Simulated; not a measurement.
A set of 12 reactions (group exchange), with CCSD(T)/CBS values in kJ/mol:

| reaction | ΔE |
| --- | --- |
| `N=C1CC1F` + GeH₄ → `N=C1C[CH]1[GeH3]` + H–F | -100.4 |
| `F[SiH2]C(F)S` + `[CH3][SnH2][F]` → `F[SiH2][CH2][SnH2][F]` + `FCS` | -30.0 |
| `NB(Cl)CF` + `S[SiH2]Cl` → `FC[SiH](S)Cl` + `NBCl` | 4.3 |
| `CCB(C)O` + `[SiH3][SiH2]I` → `CB(O)[SiH2][SiH3]` + `CCI` | 141.9 |
| `[NH2][AlH][SeH]` + `[Cl][SnH2][Cl]` → `[Cl][SnH]([Cl])[SeH]` + `[NH2][AlH2]` | 40.5 |
| `C[O][AlH2]` + `C=C(C)I` → `C=C(I)[CH2][AlH2]` + CH₃OH | 124.2 |
| `COCCCl` + `BB` → `BBCOC` + `CCl` | -25.6 |
| `[AlH2][CH2]C[TeH]` + `CBN` → `CB(N)[TeH]` + `C[CH2][AlH2]` | -79.0 |
| `[OH][Ga]([F])[CH2][SiH3]` + `CNC(O)S` → `CNC([SiH3])S` + `O[CH2][Ga]([OH])[F]` | 79.6 |
| `[AlH2][CH]1O[SiH2]1` + `ClCCI` → `[AlH2][CH2]CI` + `ClC1O[SiH2]1` | 13.8 |
| `COB(O)O[SiH3]` + `C=C=C` → `C=C=C[SiH3]` + `COB(O)O` | 64.6 |
| `[AlH2][NH][SiH3]` + `CC(C)[TeH]` → `[SiH3][NH][AlH][TeH]` + `CCC` | -150.0 |

Calculated with an electronic-structure code (gas phase, PBE0-D4/def2-TZVP geometries, no zero-point term in ΔE). CCSD(T)/CBS adds triple-zeta CCSD(T) − MP2 to the extrapolated MP2 energy (def2 sets, frozen cores). This one scheme is used for every species. DFT in def2-TZVPP. B3LYP here is the variant with VWN-RPA as its local correlation; programs differ in this. Elements past krypton have def2 core potentials. For Ga, Ge, I, Se, Sn, Te outer-core shells are correlated without core-valence functions, which leaves a few kJ/mol of doubt a bond. Scalar relativity is left out up to krypton. Each species was taken in one conformer, which may not be the lowest. Close contacts that the SMILES don't draw, and that count in the energies: Al···I 2.94 Å in `C=C(I)[CH2][AlH2]`.

(1) Give the mean, mean absolute and largest difference (level minus CCSD(T)/CBS, kJ/mol) for: PBE0-D4, ωB97X-V, B2PLYP, r2SCAN, PBE0, B3LYP, HF/def2-TZVPP, SCS-MP2/def2-TZVPP, CCSD(T)/def2-TZVPP, HF/def2-QZVPP, MP2/def2-QZVPP, SCS-MP2/def2-QZVPP, HF/CBS(def2), CCSD/CBS(def2). (Best estimate.)

The largest T1 diagnostic in the set is 0.014, for `[AlH2][CH]1O[SiH2]1` (customary mark 0.02).

CCSD(T)/CBS is a level of theory with its own doubt, and the functionals carry their triple-zeta basis error, so these figures describe this set and don't rank the functionals.

Answers

(1) The program gave:
```json
{"level": "PBE0-D4", "mean": "-2.4", "mean absolute": "6.0", "largest": "15.0"}
{"level": "ωB97X-V", "mean": "2.2", "mean absolute": "4.0", "largest": "23.4"}
{"level": "B2PLYP", "mean": "2.2", "mean absolute": "4.3", "largest": "17.6"}
{"level": "r2SCAN", "mean": "0.3", "mean absolute": "5.2", "largest": "22.7"}
{"level": "PBE0", "mean": "-1.4", "mean absolute": "6.6", "largest": "20.8"}
{"level": "B3LYP", "mean": "2.9", "mean absolute": "7.3", "largest": "32.1"}
{"level": "HF/def2-TZVPP", "mean": "8.7", "mean absolute": "12.1", "largest": "36.9"}
{"level": "SCS-MP2/def2-TZVPP", "mean": "2.1", "mean absolute": "2.2", "largest": "10.3"}
{"level": "CCSD(T)/def2-TZVPP", "mean": "1.4", "mean absolute": "2.2", "largest": "6.8"}
{"level": "HF/def2-QZVPP", "mean": "9.0", "mean absolute": "12.1", "largest": "37.8"}
{"level": "MP2/def2-QZVPP", "mean": "-1.2", "mean absolute": "2.7", "largest": "-14.9"}
{"level": "SCS-MP2/def2-QZVPP", "mean": "1.4", "mean absolute": "2.0", "largest": "8.5"}
{"level": "HF/CBS(def2)", "mean": "9.1", "mean absolute": "12.1", "largest": "37.9"}
{"level": "CCSD/CBS(def2)", "mean": "1.2", "mean absolute": "2.0", "largest": "6.2"}
```

Wall times of runs on species here (2 to 14 atoms): PBE0-D4/def2-TZVPP single point (48 runs), 0.15 to 6 s each on 2 to 4 threads, plus one NVIDIA H100 GPU for one of the runs; wB97X-V/def2-TZVPP single point (48 runs), 0.4 to 14 s each on 2 to 4 threads, plus one NVIDIA H100 GPU for one of the runs; MP2/def2-QZVPP single point (41 runs), 3.2 to 42 s each on 2 to 4 threads, plus one NVIDIA H100 GPU for 2 of the runs; CCSD(T)/def2-QZVPP single point (7 runs), 0.75 s to 1.9 min each on 2 to 4 threads, plus one NVIDIA H100 GPU for one of the runs; CCSD(T)/def2-TZVPP single point (48 runs), 0.25 s to 16 min each on 2 to 4 threads, plus one NVIDIA H100 GPU for 3 of the runs; PBE0-D4/def2-TZVP vibrational analysis (32 runs), 1.2 s to 4 min each on 2 to 4 threads. They ran on various AMD EPYC, Arm Neoverse and Intel Xeon processors (where recorded). Some hosts and some GPUs were shared, so the times are rough. The program was a development build.
